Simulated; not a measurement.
`CC[As]([SiH3])N(C)C` → `CC[AsH][SiH3]` + `C=NC`  (β-hydride elimination)

Computed with an electronic-structure code on PBE0-D4/def2-TZVP structures; ΔE is electronic, products minus reactants. CCSD(T)/CBS adds triple-zeta CCSD(T) − MP2 to the extrapolated MP2 energy (def2 sets, frozen cores). DFT in def2-TZVPP. For As outer-core shells are correlated without core-valence functions, which leaves a few kJ/mol of doubt a bond. Scalar relativity is left out up to krypton. One conformer a species, not always the lowest.

```
             level  ΔE (kJ/mol)
        r2SCAN0-D4         90.6
              BLYP         28.1
RPA@PBE/def2-TZVPP         72.6
     HF/def2-QZVPP         33.5
```

(1) What does CCSD(T)/CBS give? (An estimate is asked.)

Largest T1 diagnostic among the species: 0.011.

Answers

(1) The calculation gave: +83.0 kJ/mol. The listed levels differ from it by 7.6, -54.9, -10.4, -49.5 kJ/mol.

Leaving LDA and LC-ωPBE aside and taking each functional with its dispersion term where it has one, the values, not all of them listed here, spread over 29.4 kJ/mol, from B2PLYP to PBE0-D4. LDA lies +56.1 kJ/mol from PBE without D4. At CCSD(T), def2-SVP lies −15.8 kJ/mol from the extrapolated value and def2-TZVPP −3.4 kJ/mol.

CCSD(T)/CBS has its own doubt, a few kJ/mol and more with outer-core shells, so smaller differences from it don't rank the levels.

Wall times of runs on species here (8 to 21 atoms): CCSD(T)/def2-SVP single point (3 runs), 1.7 to 8.5 s each on 2 to 4 threads, plus one NVIDIA H100 GPU for one of the runs; PBE0-D4/def2-TZVP vibrational analysis (2 runs), 58 s to 3.4 min each on 2 to 4 threads. They ran on AMD EPYC 7R13 or Arm Neoverse V2 (where recorded). Some hosts and some GPUs were shared, and the program was a development build.
